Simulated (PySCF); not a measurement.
The aim was a calculation of H4BN, charge -1, doublet, at a GFN2-xTB geometry (a state made from the parent by changing its charge; the spin is typed, not shown lowest) with CCSD/pcseg-1 in PySCF.

Input for PySCF:
```python
from pyscf import gto, scf, cc

mol = gto.M(
    atom='''
B    -0.85821139    0.10739517   -0.15583823
N     0.69923672   -0.10831351   -0.09977272
H    -1.46270089   -0.95255085    0.11348944
H    -1.25784084    1.05119416    0.59906258
H     1.14447758    0.79761676    0.05102349
H     0.97246411   -0.67504134    0.71402463
''',
    basis='pcseg-1',
    charge=-1,
    spin=1,
    verbose=4,
)

mf = scf.UHF(mol)
mf.max_cycle = 4
mf.kernel()

mycc = cc.CCSD(mf)
mycc.kernel()
print('E(CCSD) = %.10f' % mycc.e_tot)
mf.analyze()
```

It wrote (shortened):

```
spin_pop of  1 N 3dz^2    -0.00002
spin_pop of  1 N 3dxz      0.00004
spin_pop of  1 N 3dx2-y2   -0.00002
spin_pop of  2 H 1s       -0.01346
spin_pop of  2 H 2s       -0.00001
spin_pop of  2 H 2px       0.00002
spin_pop of  2 H 2py      -0.00006
spin_pop of  2 H 2pz       0.00006
spin_pop of  3 H 1s        0.00430
spin_pop of  3 H 2s        0.00110
spin_pop of  3 H 2px       0.00001
spin_pop of  3 H 2py       0.00010
spin_pop of  3 H 2pz      -0.00010
spin_pop of  4 H 1s       -0.00166
spin_pop of  4 H 2s        0.00000
spin_pop of  4 H 2px      -0.00001
spin_pop of  4 H 2py      -0.00001
spin_pop of  4 H 2pz       0.00002
spin_pop of  5 H 1s        0.02958
spin_pop of  5 H 2s        0.00211
spin_pop of  5 H 2px      -0.00002
spin_pop of  5 H 2py       0.00007
spin_pop of  5 H 2pz      -0.00008
 ** Mulliken Spin Density (per atom)  **
spin density of  0 B =      0.96647
spin density of  1 N =      0.01156
spin density of  2 H =     -0.01346
spin density of  3 H =      0.00541
spin density of  4 H =     -0.00165
spin density of  5 H =      0.03166
 ** Mulliken pop alpha/beta on meta-lowdin orthogonal AOs **
 ** Mulliken pop       alpha | beta **
In total             9.00000 | 8.00000
 ** Mulliken atomic charges   ( Nelec_alpha | Nelec_beta ) **
charge of  0B =     -0.41912  (     3.19280      2.22633 )
charge of  1N =     -0.59078  (     3.80117      3.78961 )
charge of  2H =     -0.12393  (     0.55523      0.56869 )
charge of  3H =     -0.15056  (     0.57798      0.57257 )
charge of  4H =      0.14591  (     0.42622      0.42787 )
charge of  5H =      0.13848  (     0.44659      0.41493 )

WARN: System has nonzero charge -1; the dipole moment is origin-dependent.
Location of origin: [0. 0. 0.]

Dipole moment(X, Y, Z, Debye):  3.87949, -0.10536,  1.74482
```

**Question.** Why isn't this the intended calculation, and what should change?

**Answer.** max_cycle is too small for the SCF. The run doesn't converge: `SCF not converged.`. Mend: leave the default of 50.
```diff
 mf = scf.UHF(mol)
-mf.max_cycle = 4
 mf.kernel()
```
The mended run converges to -81.67549 Eh.
